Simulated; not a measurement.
Reactions of `CS[S][GeH3]`.

Computed with an electronic-structure code on PBE0-D4/def2-TZVP structures; ΔE is electronic, products minus reactants. CBS: MP2 limit from def2 TZ/QZ plus the TZ coupled-cluster correction, frozen cores. This one scheme is used for every species, atoms too. No spin–orbit coupling; open shells (•) take unrestricted orbitals. Spin–orbit coupling would lower the free atoms: a little for C, S; clearly for Ge. def2 core potentials past Kr. For Ge, Te outer-core shells are correlated without core-valence functions, so the limit isn't a true one: a few kJ/mol of doubt a bond, and 10 to 20 or more in all where bonds break to atoms. Scalar relativity is left out up to krypton. One conformer a species, not always the lowest. Close contacts that the SMILES don't draw, and that count in the energies: Cl···B 2.13 Å in `BC(C)Cl`.

Problem. Order these by ΔE at CCSD(T)/CBS, lowest first. (An estimate is asked.)
A. `CS[S][GeH3]` + `C[SiH2]F` → `F[SiH2][CH2][GeH3]` + `CSS`
B. `CS[S][GeH3]` → `CSS` + `[GeH2]`
C. `CS[S][GeH3]` + `BC(C)Cl` → `B[CH](Cl)[GeH3]` + `CSSC`
D. `CS[S][GeH3]` + `OC[TeH]` → `[GeH3][O]C[TeH]` + `CSS`
E. `CS[S][GeH3]` + `[BH2][AlH][CH3]` → `[BH2][Al]([CH3])[CH3]` + `S[S][GeH3]`
F. `CS[S][GeH3]` → C• + Ge• + 6 H• + 2 S•

Solution. E (-37.1 kJ/mol), D (+30.2 kJ/mol), A (+54.9 kJ/mol), C (+63.7 kJ/mol), B (+217.8 kJ/mol), F (+3069.4 kJ/mol).

Largest T1 diagnostic: 0.012, for `[GeH3][O]C[TeH]`.

Wall-clock times of runs on species here (3 to 12 atoms): PBE0-D4/def2-TZVP relaxation (13 runs), 2.7 s to 2.5 min each; PBE0-D4/def2-TZVP vibrational analysis (11 runs), 3 s to 9.3 min each. They ran on 2 to 4 threads of various AMD EPYC, Arm Neoverse and Intel Xeon processors (where recorded). Some hosts were shared with other jobs. The program was a development build.
